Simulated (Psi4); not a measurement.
CH₃Se, charge -1, singlet, geometry from GFN2-xTB (a state made from the parent by changing its charge) (a gas-phase anion, which may not be bound at this level); R2SCAN/3-21G (Psi4).

Psi4 was given this input:
```
memory 2 GB

molecule mol {
-1 1
C    -1.512296    0.017959   -0.021218
Se    0.431305   -0.005122    0.006051
H    -1.859641   -0.610340   -0.838325
H    -1.849433    1.041660   -0.167659
H    -1.881503   -0.364932    0.927545
}

set {
  basis 3-21g
  reference rks
  scf_type direct
}

energy('r2scan')
print_variables()
```

**Question.** Write the output that Psi4 gives for this input, abridged.

**Answer.** 
```
   => Loading Basis Set <=

    Name: 3-21G
    Role: ORBITAL
    Keyword: BASIS

         ---------------------------------------------------------
                                   SCF
               by Justin Turney, Rob Parrish, Andy Simmonett
                          and Daniel G. A. Smith
                              RKS Reference
         ---------------------------------------------------------

  ==> Geometry <==

    Molecular point group: c1
    Full point group: C1

    Geometry (in Angstrom), charge = -1, multiplicity = 1:

       Center              X                  Y                   Z               Mass
    ------------   -----------------  -----------------  -----------------  -----------------
         C           -1.624856778798     0.019295812098    -0.022796956084    12.000000000000
         SE           0.318744221202    -0.003785187902     0.004472043916    79.916521800000
         H           -1.972201778798    -0.609003187902    -0.839903956084     1.007825032230
         H           -1.961993778798     1.042996812098    -0.169237956084     1.007825032230
         H           -1.994063778798    -0.363595187902     0.925966043916     1.007825032230

  Running in c1 symmetry.

  Rotational constants: A =      5.26164  B =      0.31671  C =      0.31671 [cm^-1]
  Rotational constants: A = 157739.85045  B =   9494.77605  C =   9494.77589 [MHz]
  Nuclear repulsion =   86.638077492274405

  Charge       = -1
  Multiplicity = 1
  Electrons    = 44
  Nalpha       = 22
  Nbeta        = 22

  ==> Algorithm <==

  SCF Algorithm Type is DIRECT.
  DIIS enabled.
  MOM disabled.
  Fractional occupation disabled.
  Guess Type is SAD.
  Energy threshold   = 1.00e-06
  Density threshold  = 1.00e-06
  Integral threshold = 1.00e-12

  ==> Primary Basis <==

  Basis Set: 3-21G
    Blend: 3-21G
    Number of shells: 21
    Number of basis functions: 38
    Number of Cartesian functions: 38
    Spherical Harmonics?: false
    Max angular momentum: 2

  ==> DFT Potential <==

   => LibXC <=

    Version 7.1.2
    S. Lehtola, C. Steigemann, M. J. T. Oliveira, and M. A. L. Marques,  SoftwareX 7, 1–5 (2018) (10.1016/j.softx.2017.11.002)

   => Composite Functional: R2SCAN <=

    r2SCAN Meta-GGA XC Functional  (0.1021/acs.jpclett.0c02405)
    J. W. Furness, A. D. Kaplan, J. Ning, J. P. Perdew, J. Sun  J. Phys. Chem. Lett.  11, 8208–8215, 2020

    Deriv               =              1
    GGA                 =           TRUE
    Meta                =           TRUE

    Exchange Hybrid     =          FALSE
    MP2 Hybrid          =          FALSE

   => Exchange Functionals <=

    1.0000   XC_MGGA_X_R2SCAN

   => Correlation Functionals <=

    1.0000   XC_MGGA_C_R2SCAN

   => LibXC Density Thresholds  <==

    XC_MGGA_C_R2SCAN:  1.00E-15
    XC_MGGA_X_R2SCAN:  1.00E-11

   => Molecular Quadrature <=

    Radial Scheme          =       TREUTLER
    Pruning Scheme         =           NONE
    Nuclear Scheme         =       TREUTLER

    Blocking Scheme        =         OCTREE
    BS radius alpha        =              1
    Pruning alpha          =              1
    Radial Points          =             75
    Spherical Points       =            302
    Total Points           =         106998
    Total Blocks           =            866
    Max Points             =            256
    Max Functions          =             38
    Weights Tolerance      =       1.00E-15

   => Loading Basis Set <=

    Name: (3-21G AUX)
    Role: JKFIT
    Keyword: DF_BASIS_SCF

  Starting with a DF guess...

  ==> Integral Setup <==

  SCF_SUBTYPE=INCORE selected. In-core MEM_DF algorithm will be used.
  Using in-core AOs.

  ==> MemDFJK: Density-Fitted J/K Matrices <==

    J tasked:                   Yes
    K tasked:                    No
    wK tasked:                   No
    Algorithm:                 Core
    Schwarz Cutoff:           1E-12
    Mask sparsity (%):       0.6925
    Fitting Condition:        1E-10

   => Auxiliary Basis Set <=

  Basis Set: (3-21G AUX)
    Blend: DEF2-UNIVERSAL-JKFIT
    Number of shells: 103
    Number of basis functions: 520
    Number of Cartesian functions: 520
    Spherical Harmonics?: false
    Max angular momentum: 5

  Minimum eigenvalue in the overlap matrix is 6.6386228600E-03.
  Reciprocal condition number of the overlap matrix is 1.6539738981E-03.
    Using symmetric orthogonalization.

  ==> Pre-Iterations <==

  SCF Guess: Superposition of Atomic Densities via on-the-fly atomic UHF (no occupation information).

   -------------------------
    Irrep   Nso     Nmo
   -------------------------
     A         38      38
   -------------------------
    Total      38      38
   -------------------------

  ==> Iterations <==

                           Total Energy        Delta E     RMS |[F,P]|

   @DF-RKS iter SAD: -2427.17431838288758   -2.42717e+03   0.00000e+00
   @DF-RKS iter   1: -2429.32172094181124   -2.14740e+00   2.35984e-02 DIIS/ADIIS
   @DF-RKS iter   2: -2429.50387015019942   -1.82149e-01   1.68598e-02 DIIS/ADIIS
   @DF-RKS iter   3: -2429.74913147691632   -2.45261e-01   3.06221e-03 DIIS/ADIIS
   @DF-RKS iter   4: -2429.75467662022311   -5.54514e-03   1.37238e-03 DIIS/ADIIS
   @DF-RKS iter   5: -2429.75636855461471   -1.69193e-03   1.16594e-04 DIIS/ADIIS
   @DF-RKS iter   6: -2429.75638563028633   -1.70757e-05   1.82354e-05 DIIS
   @DF-RKS iter   7: -2429.75638600258071   -3.72294e-07   1.68172e-06 DIIS
   @DF-RKS iter   8: -2429.75638600543107   -2.85036e-09   9.20829e-08 DIIS

  DF guess converged.

  ==> DirectJK: Integral-Direct J/K Matrices <==

    J tasked:                  Yes
    K tasked:                   No
    wK tasked:                  No
    Integrals threads:           1
    Screening Type:           CSAM
    Screening Cutoff:        1E-12
    Incremental Fock:           No

   @RKS iter   9: -2429.75616974196237   -2.42976e+03   8.58758e-07 DIIS
   @RKS iter  10: -2429.75616974252944   -5.67070e-10   1.19317e-07 DIIS
  Energy and wave function converged.

  ==> Post-Iterations <==

   Electrons on quadrature grid:
      Ntotal   =   44.0000071977 ; deviation = 7.198e-06

    Orbital Energies [Eh]
    ---------------------

    Doubly Occupied:

       1A   -450.001354     2A    -57.233675     3A    -51.141902
       4A    -51.137928     5A    -51.137928     6A     -9.783640
       7A     -7.357082     8A     -5.253586     9A     -5.237831
      10A     -5.237831    11A     -1.561025    12A     -1.553540
      13A     -1.553540    14A     -1.540994    15A     -1.540989
      16A     -0.472313    17A     -0.286483    18A     -0.175744
      19A     -0.175744    20A     -0.048978    21A      0.093492
      22A      0.093492

    Virtual:

      23A      0.278737    24A      0.341826    25A      0.365379
      26A      0.365379    27A      0.764807    28A      0.804233
      29A      0.804235    30A      0.817871    31A      0.955628
      32A      0.955632    33A      0.989679    34A      1.264327
      35A      1.264331    36A      1.264670    37A      1.918948
      38A     17.083363

    Final Occupation by Irrep:
              A
    DOCC [    22 ]
    NA   [    22 ]
    NB   [    22 ]

  @RKS Final Energy: -2429.75616974252944

   => Energetics <=

    Nuclear Repulsion Energy =             86.6380774922744052
    One-Electron Energy =               -3570.2585740402732881
    Two-Electron Energy =                1147.6465096838476256
    DFT Exchange-Correlation Energy =     -93.7821828783783786
    Empirical Dispersion Energy =           0.0000000000000000
    VV10 Nonlocal Energy =                  0.0000000000000000
    Total Energy =                      -2429.7561697425294369

Computation Completed

Properties will be evaluated at   0.000000,   0.000000,   0.000000 [a0]

Properties computed using the SCF density matrix

 Multipole Moments:

 ------------------------------------------------------------------------------------
     Multipole            Electronic (a.u.)      Nuclear  (a.u.)        Total (a.u.)
 ------------------------------------------------------------------------------------

 L = 1.  Multiply by 2.5417464519 to convert [e a0] to [Debye]
 Dipole X            :          8.6835364           -9.1464568           -0.4629203
 Dipole Y            :         -0.1031199            0.1086156            0.0054957
 Dipole Z            :          0.1218315           -0.1283277           -0.0064963
 Magnitude           :                                                    0.4629985

 ------------------------------------------------------------------------------------

  Variable Map:
  ----------------------------------------------------------------------------
  "CURRENT ENERGY"              =>   -2429.756169742529
  "CURRENT REFERENCE ENERGY"    =>   -2429.756169742529
  "DD SOLVATION ENERGY"         =>       0.000000000000
  "DFT FUNCTIONAL TOTAL ENERGY" =>   -2429.756169742529
  "DFT TOTAL ENERGY"            =>   -2429.756169742529
  "DFT VV10 ENERGY"             =>       0.000000000000
  "DFT XC ENERGY"               =>     -93.782182878378
  "GRID ELECTRONS ALPHA"        =>      22.000003598857
  "GRID ELECTRONS BETA"         =>      22.000003598857
  "GRID ELECTRONS TOTAL"        =>      44.000007197715
  "NUCLEAR REPULSION ENERGY"    =>      86.638077492274
  "ONE-ELECTRON ENERGY"         =>   -3570.258574040273
  "PCM POLARIZATION ENERGY"     =>       0.000000000000
  "PE ENERGY"                   =>       0.000000000000
  "SCF ITERATION ENERGY"        =>   -2429.756169742529
  "SCF ITERATIONS"              =>      10.000000000000
  "SCF TOTAL ENERGY"            =>   -2429.756169742529
  "TWO-ELECTRON ENERGY"         =>    1147.646509683848
  "XC GRID RADIAL POINTS"       =>      75.000000000000
  "XC GRID SPHERICAL POINTS"    =>     302.000000000000
  "XC GRID TOTAL POINTS"        =>  106998.000000000000

  Array Variable Map:
  ----------------------------------------------------------------------------
  "CURRENT DIPOLE"              =>      -0.462920343471 ... -0.006496278896 1 by 3
  "SCF DIPOLE"                  =>      -0.462920343471 ... -0.006496278896 1 by 3
  "SCF TOTAL ENERGIES"          =>   -2429.756169741962 ... -2429.756169742529 1 by 2
```
